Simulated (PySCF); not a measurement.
Species: [RuCp(CO)2(H2O)]+, C7H7O3Ru (charge +1 and singlet state).
Bonds: Ru1–C2, Ru1–C3, Ru1–C4, Ru1–C5, Ru1–C6, Ru1–C12, Ru1–C14, Ru1–O16, C2–C3, C2–C6, C3–C4, C4–C5, C5–C6, C12–O13, C14–O15. Hydrogens: H7 on C2; H8 on C3; H9 on C4; H10 on C5; H11 on C6; H17, H18 on O16.

NICS is the negative of the GIAO shielding at a point without a nucleus: at the ring centre (0) and 1 Å above and below it (1); zz is the component along the ring normal. Level: GIAO PBE0/pcSseg-1 (def2-TZVP on Ru) (PySCF, non-relativistic apart from core potentials, gas phase) on the PBE0-D3(BJ)/def2-SVP geometry, one conformer. Atoms past krypton carry core potentials. Spin–orbit coupling is left out although an atom past zinc is present.

Ring bond lengths (Å), with Mayer bond orders in brackets: C2–C3 1.412 (1.19), C3–C4 1.437 (1.08), C4–C5 1.437 (1.08), C5–C6 1.412 (1.20), C6–C2 1.443 (1.09).

Q: Give the NICS values of each ring in ppm.

A: 
| ring | type | NICS(0) | NICS(1), two faces | NICS(1)zz, two faces | rms pucker (Å) | centre to ring atoms, mean (Å) |
| --- | --- | --- | --- | --- | --- | --- |
| C2–C3–C4–C5–C6 | 5-membered carbocycle | -24.4 | -11.0 / -56.1 | -24.4 / 18.7 | 0.02 | 1.21 |

Q: What can be read from them?

A: 
- C2–C3–C4–C5–C6: mean NICS(1)zz -2.9 ppm, near zero. C2, C3, C4, C5, C6 have four or more neighbours, so the value isn't read as a sign of a π ring current. The two faces differ by 43.1 ppm, so no symmetry operation interchanges them. NICS(0) lies 9 ppm above the mean NICS(1).

Q: What are the shieldings of the ring atoms and their hydrogens in the same run (means over atoms taken as equivalent)?

A: 
| atoms | environment | σ isotropic (ppm) | principal values of the symmetric part, first atom (ppm) |
| --- | --- | --- | --- |
| C2 (×5) | carbon bonded to 2 C, Ru and H | 90.8 | 38.6, 61.0, 157.6 |
| H7 (×5) | hydrogen on carbon | 25.81 | 21.5, 22.6, 32.6 |

Q: How do the values depend on the level or the medium?

A: 
```tsv
level	NICS(0), C2–C3–C4–C5–C6	mean NICS(1)zz, C2–C3–C4–C5–C6
PBE0/pcSseg-1 (def2-TZVP on Ru), gas	-24.4	-2.9
wB97X-D/pcSseg-1 (def2-TZVP on Ru), gas	-24.6	-0.9
```

The geometry is the same throughout.

Wall-clock times with 18 atoms in the input: PBE0/pcSseg-1 Ru:def2-TZVP NMR shielding, 87 s; wB97X-D/pcSseg-1 Ru:def2-TZVP NMR shielding, 96 s. They ran on one thread of Arm Neoverse V2. Each time covers all that its run computed. The hosts were shared with other jobs.
